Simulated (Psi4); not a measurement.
Here is a job for Psi4 on pivalic acid in a triplet state. This is an excited state: the molecule's ground state is a closed-shell singlet.
```
memory 2 GB

molecule {
0 3
C    -0.73625456    0.18031274    1.50162581
C    -0.60520756    0.18405462   -0.00498451
C    -1.56034575   -0.77288188   -0.68318510
C    -0.64173758    1.56773273   -0.61747268
C     0.96848711   -0.34934101   -0.39686554
O     1.84217162    0.55662477    0.13610481
O     1.02552288   -1.59639469   -0.19987370
H    -0.06594003    0.90706390    1.95627426
H    -1.75933852    0.43698540    1.78035443
H    -0.51929729   -0.80943847    1.89963957
H    -2.57965495   -0.40056188   -0.57585168
H    -1.49643221   -1.76237632   -0.23958998
H    -1.33473584   -0.85712739   -1.74327402
H     0.11509125    2.21377824   -0.18104230
H    -0.48193302    1.52016241   -1.69168375
H    -1.62417773    2.00495061   -0.43322171
H     2.25521264    0.20545970    0.94383816
}

set {
  basis sto-3g
  reference uks
}

energy('r2scan')
print_variables()
```

Question: What total energy does R2SCAN/STO-3G in Psi4 give?

Answer: -342.266053 Ha

Question: What is the computed dipole moment (R2SCAN/STO-3G)?

Answer: 1.51 D

Question: Estimate the <S^2> that R2SCAN/STO-3G returns for this input.

Answer: 2.004

Question: Estimate the nuclear repulsion energy that R2SCAN/STO-3G returns for this input.

Answer: 327.5175 Eh

These values belong to the state on which the SCF converged, which isn't shown to be the lowest.

Question: Roughly what does it cost on one core?

Answer: very roughly 20 core-seconds.
